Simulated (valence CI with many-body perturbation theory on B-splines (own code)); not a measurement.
## Cn X in three bases

Computed by valence CI with perturbative core correlation (CI+MBPT): three valence electrons over a frozen Dirac-Fock core [Rn] 5f14, radial functions for each j: 7 s, 7 p, 8 d, 6 f, 4 g, 1 h, with the one-electron correlation potential Σ1, the two-electron term Σ2, the three-electron term Σ3, Breit, model QED; selected CI, second order for the rest, scaled by the run's own slope (own B-spline code, finite nucleus).

No measured spectrum was set against this ion. As an estimate, terms of the open shell hold to 2 to 4 % of their energy, and close levels can change places. Only levels of the ground parity were solved; by the run's estimate the other parity begins above the list, which can be wrong where configurations are misplaced. The start configuration was taken from a lighter ion of the sequence.

The reference run has the lowest level (6d3/2^3) J=3/2 and an ionisation energy of 136.357 eV. Its largest variational space holds 7354 state functions.

Levels are named by their leading jj configuration (3d3/2^4 stands for four electrons in 3d with j = 3/2), which in mixed levels can hold well under half, so a name can repeat and another be missing. Letters in brackets count levels of one name in rising energy.

Changed runs:
A. basis 6 s, 6 p, 5 d, 5 f, 1 g
B. basis 5 s, 5 p, 4 d, 4 f

Excitation energies of the reference run in cm⁻¹, and shifts in cm⁻¹:

| Level | Reference | A | B |
| --- | --- | --- | --- |
| (6d3/2^2 6d5/2) J=5/2 [a] | 31468 | -158 | -354 |
| (6d3/2^2 6d5/2) J=3/2 | 37290 | -60 | +51 |
| (6d3/2^2 6d5/2) J=7/2 | 40989 | -14 | +243 |
| (6d3/2^2 6d5/2) J=1/2 | 41788 | -19 | +212 |
| (6d3/2^2 6d5/2) J=9/2 | 42362 | +80 | +652 |
| (6d3/2^2 6d5/2) J=5/2 [b] | 61909 | +141 | +711 |
| (6d3/2 6d5/2^2) J=7/2 [a] | 72348 | -90 | +28 |
| (6d3/2 6d5/2^2) J=9/2 | 76483 | -59 | +249 |
| (6d3/2 6d5/2^2) J=3/2 [a] | 80340 | -36 | +97 |
| (6d3/2 6d5/2^2) J=1/2 | 81378 | -27 | +234 |
| (6d3/2 6d5/2^2) J=11/2 | 86169 | +140 | +1143 |
| (6d3/2 6d5/2^2) J=5/2 [a] | 86242 | +81 | +720 |
| Ionisation energy (eV) | 136.357 | -0.047 | -0.096 |

Run times: 3 timed runs behind this needed 79 to 92 s of wall time each, on one thread of Arm Neoverse V1. The hosts were shared, so the times are rough.
